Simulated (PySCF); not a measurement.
A species of formula C2H10AlAs has this rotational fingerprint, computed with PBE0-D3(BJ)/def2-SVP geometry optimisation, gas phase (PySCF 2.14.0):

| Item | Value |
| --- | --- |
| Rotational constants | A = 4780, B = 1509, C = 1241 MHz |
| Dipole components | \|μa\| = 2.81 D, \|μb\| = 2.30 D, \|μc\| = 0.53 D |
| Inertial defect | -33.59 u·Å² |
| κ | -0.85 |

Question: Which structure is it? (One computed conformer of each.)
A. `[CH3:1][CH2:2][AlH2-:3][AsH3+:4]` with C1–C2–Al3–As4 -66°
B. `[CH3][AlH-]([CH3])[AsH3+]`
C. `[CH3:1][CH2:2][AsH2+:3][AlH3-:4]` with C1–C2–As3–Al4 180°
D. `[H][As+:3]([H])([AlH2-:2][CH3:1])[CH3:4]` with C1–Al2–As3–C4 179°

Answer: A. It is C[CH2][AlH2-][AsH3+], an asymmetric top, point group C1. The candidates at the same level (rigid rotor, commonest isotopes):

```json
{"SMILES": "CC[AsH2+][AlH3-]", "A (MHz)": "9099", "B (MHz)": "1473", "C (MHz)": "1331", "μa (D)": "5.09", "μb (D)": "0.84", "μc (D)": "0.01", "Δ (u·Å²)": "-19.11", "point group": "near Cs", "rotor": "near-prolate asymmetric top"}
{"SMILES": "[CH3][AlH2-][AsH2+]C", "A (MHz)": "7303", "B (MHz)": "1504", "C (MHz)": "1309", "μa (D)": "3.84", "μb (D)": "1.79", "μc (D)": "0.02", "Δ (u·Å²)": "-19.09", "point group": "near Cs", "rotor": "near-prolate asymmetric top"}
{"SMILES": "[CH3][AlH-]([CH3])[AsH3+]", "A (MHz)": "4184", "B (MHz)": "1633", "C (MHz)": "1304", "μa (D)": "3.26", "μb (D)": "0.03", "μc (D)": "1.21", "Δ (u·Å²)": "-42.91", "point group": "near Cs", "rotor": "asymmetric top"}
{"SMILES": "C[CH2][AlH2-][AsH3+]", "A (MHz)": "4780", "B (MHz)": "1509", "C (MHz)": "1241", "μa (D)": "2.81", "μb (D)": "2.30", "μc (D)": "0.53", "Δ (u·Å²)": "-33.59", "point group": "C1", "rotor": "asymmetric top"}
```

`[CH3][AlH-]([CH3])[AsH3+]` has A 12 % too low; `[CH3][AlH2-][AsH2+]C` has A 53 % too high; `CC[AsH2+][AlH3-]` has A 90 % too high. No structure here is proved a minimum.

Run times: 4 timed runs behind this (PBE0-D3(BJ)/def2-SVP geometry optimisation; inputs of 14 atoms) needed 83 s to 2.8 min of wall time each, on one thread of various Arm Neoverse processors. The hosts were shared with other jobs, which can slow a run.
